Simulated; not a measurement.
An input meant for methyldiphenylsulfonium 2,4-difluorobenzenesulfonate, `C[S+](c1ccccc1)c1ccccc1.O=S(=O)([O-])c1ccc(F)cc1F` (charge 0, singlet).

```yaml
crystal:
  periodic: [false, false, false]
  atoms:
    - {symbol: C, position_ang: [-1.300001, -0.856554, 0.407177]}
    - {symbol: S, position_ang: [-0.692345, 0.789682, -0.046787]}
    - {symbol: C, position_ang: [-2.208159, 1.753289, 0.282806]}
    - {symbol: C, position_ang: [-2.780005, 1.873229, 1.561282]}
    - {symbol: C, position_ang: [-3.961149, 2.611064, 1.711309]}
    - {symbol: C, position_ang: [-4.561936, 3.221962, 0.595758]}
    - {symbol: C, position_ang: [-3.980498, 3.099744, -0.674538]}
    - {symbol: C, position_ang: [-2.794783, 2.363508, -0.836239]}
    - {symbol: C, position_ang: [0.309542, 1.334975, 1.357928]}
    - {symbol: C, position_ang: [0.425554, 2.722903, 1.543713]}
    - {symbol: C, position_ang: [1.235507, 3.200456, 2.582923]}
    - {symbol: C, position_ang: [1.920488, 2.299065, 3.413329]}
    - {symbol: C, position_ang: [1.802589, 0.918239, 3.196963]}
    - {symbol: C, position_ang: [1.000831, 0.416985, 2.159455]}
    - {symbol: H, position_ang: [-1.878329, -0.788113, 1.345903]}
    - {symbol: H, position_ang: [-0.416004, -1.538107, 0.487257]}
    - {symbol: H, position_ang: [-1.939310, -1.163715, -0.440631]}
    - {symbol: H, position_ang: [-2.296468, 1.409349, 2.434332]}
    - {symbol: H, position_ang: [-4.415980, 2.713201, 2.708095]}
    - {symbol: H, position_ang: [-5.489082, 3.801085, 0.721911]}
    - {symbol: H, position_ang: [-4.447102, 3.581064, -1.546957]}
    - {symbol: H, position_ang: [-2.323758, 2.265382, -1.826540]}
    - {symbol: H, position_ang: [-0.114836, 3.427355, 0.894334]}
    - {symbol: H, position_ang: [1.333270, 4.285346, 2.737785]}
    - {symbol: H, position_ang: [2.558876, 2.677231, 4.225940]}
    - {symbol: H, position_ang: [2.357162, 0.207127, 3.826979]}
    - {symbol: H, position_ang: [0.970498, -0.666976, 1.958077]}
    - {symbol: O, position_ang: [1.267682, -2.357574, 0.686109]}
    - {symbol: S, position_ang: [2.094966, -1.603877, -0.337041]}
    - {symbol: O, position_ang: [3.515220, -1.402249, 0.035096]}
    - {symbol: O, position_ang: [1.376526, -0.354325, -0.817271]}
    - {symbol: C, position_ang: [2.109437, -2.680532, -1.794952]}
    - {symbol: C, position_ang: [3.331528, -3.175224, -2.272301]}
    - {symbol: C, position_ang: [3.384793, -4.011552, -3.396303]}
    - {symbol: C, position_ang: [2.186106, -4.342875, -4.039610]}
    - {symbol: F, position_ang: [2.213749, -5.144342, -5.120567]}
    - {symbol: C, position_ang: [0.947135, -3.863811, -3.593134]}
    - {symbol: C, position_ang: [0.929557, -3.031410, -2.470127]}
    - {symbol: F, position_ang: [-0.263143, -2.571661, -2.042027]}
    - {symbol: H, position_ang: [4.240798, -2.878278, -1.728498]}
    - {symbol: H, position_ang: [4.334800, -4.407739, -3.781090]}
    - {symbol: H, position_ang: [0.016267, -4.133295, -4.109817]}
basis:
  gaussian: {orbitals: def2-TZVP, fitting: {mean_field: def2-universal-jkfit}}
magnetization: {spin_polarized: true, initial_magnetization: 6}
hamiltonian: {xc: {name: wB97}, pseudopotentials: {relativity: none}}
scf: {omitted_lower_state_checks: [starts]}
output: {forces: true}
```

```sh
$ dft run in.yaml --threads 2 --pin off --events-out ev --progress --plain --max-ram 32768MiB --backend cuda --devices 0, --max-vram 18GiB
```

It prints (some lines left out):

```
Functional definition: wB97
2354 factors; integrals over basis functions are off by at most 1.6e0 eV
2354 factors; integrals over basis functions are off by at most 1.6e-6 eV
mean field evaluation 1: about -53156.1464 eV, gradient 8.6e1 eV
mean field evaluation 2: about -52592.4867 eV, gradient 2.4e2 eV
mean field evaluation 4: about -53174.6463 eV, gradient 5.1e1 eV
mean field evaluation 8: about -53199.1503 eV, gradient 3.8e0 eV
mean field evaluation 16: about -53200.6409 eV, gradient 1.1e1 eV
mean field -53201.62165792 eV, -1955.1235345741 hartree, gradient 2.2e-5 eV, S^2 12.122016; 0 other end points of the search recorded, 0 dependent functions left out
reference -53201.62163712 eV, -1955.1235338100 hartree; 105, 99 occupied and 809, 815 virtual orbitals, 2354 factors
Total energy: -53201.62163712 eV, -1955.1235338100 hartree
Atom 0 force     0.208846    -0.034567    -0.129012 eV/Å
Atom 1 force    -0.354280     0.485997     1.464873 eV/Å
Atom 2 force    -0.028191    -0.016288    -0.182972 eV/Å
Atom 3 force    -0.065069     0.158035    -0.203953 eV/Å
Atom 4 force     0.093681    -0.025414    -0.138130 eV/Å
Atom 5 force     0.191301    -0.117664    -0.061546 eV/Å
Atom 6 force     0.049141    -0.064908     0.150835 eV/Å
Atom 7 force    -0.083567     0.034006     0.265529 eV/Å
Atom 8 force    -1.002563    -4.965786    -1.079696 eV/Å
Atom 9 force     0.645699     4.820865     0.911664 eV/Å
Atom 10 force    -0.016247    -0.179224    -0.090487 eV/Å
Atom 11 force     0.258197     4.938272     0.625975 eV/Å
Atom 12 force    -0.820940    -4.906461    -1.306635 eV/Å
Atom 13 force     0.432611     0.127282     0.521845 eV/Å
Atom 14 force     0.294733     0.010120    -0.438712 eV/Å
Atom 15 force    -0.673291     0.446954    -0.025655 eV/Å
Atom 16 force     0.256249     0.136935     0.396603 eV/Å
Atom 17 force    -0.193132     0.173901    -0.391883 eV/Å
Atom 18 force     0.224867    -0.042303    -0.487764 eV/Å
Atom 19 force     0.450411    -0.282005    -0.061071 eV/Å
Atom 20 force     0.221116    -0.236374     0.427603 eV/Å
Atom 21 force    -0.225511     0.044178     0.469701 eV/Å
Atom 22 force     0.324273    -0.329515     0.331494 eV/Å
Atom 23 force    -0.042738    -0.557889    -0.070770 eV/Å
Atom 24 force    -0.353071    -0.160514    -0.453166 eV/Å
Atom 25 force    -0.285505     0.335392    -0.375568 eV/Å
Atom 26 force    -0.026257     0.615655     0.192641 eV/Å
Atom 27 force     1.549969     1.330188    -1.735208 eV/Å
Atom 28 force     0.017251    -0.062267     0.091004 eV/Å
Atom 29 force    -2.524298    -0.280724    -0.578333 eV/Å
Atom 30 force     1.373123    -2.191989     0.858301 eV/Å
Atom 31 force    -0.082614     2.216819     3.003734 eV/Å
Atom 32 force     2.739089     0.519004     1.146377 eV/Å
Atom 33 force     1.638842    -1.025522    -1.124088 eV/Å
Atom 34 force     0.392160    -0.827138    -1.057553 eV/Å
Atom 35 force    -0.044363     0.048924     0.059479 eV/Å
Atom 36 force    -2.246356    -1.129119    -1.892335 eV/Å
Atom 37 force    -1.825722     0.939995     0.938969 eV/Å
Atom 38 force     0.038655    -0.087682    -0.091242 eV/Å
Atom 39 force    -0.493122    -0.203249    -0.358209 eV/Å
Atom 40 force    -0.499271     0.212178     0.211217 eV/Å
Atom 41 force     0.485891     0.131901     0.266147 eV/Å
Dipole moment:    -1.786816     1.412333     0.504255 e Å
Checks for a lower state left out: starts
```

What is wrong with this run?

The spin is set far too high (6 unpaired electrons typed, 0 in the singlet as meant). The calculation finished and met its thresholds. The result belongs to that input, not to the species as meant. The charge 0 septet is spin-contaminated (final ⟨S²⟩ up to 12.12, 12.00 for a pure state).

The run behind this (42 atoms in its input) took 34 s of wall time on one NVIDIA H100 GPU, with 2 threads of AMD EPYC 7R13. The host and GPU were shared, and the program was a development build.
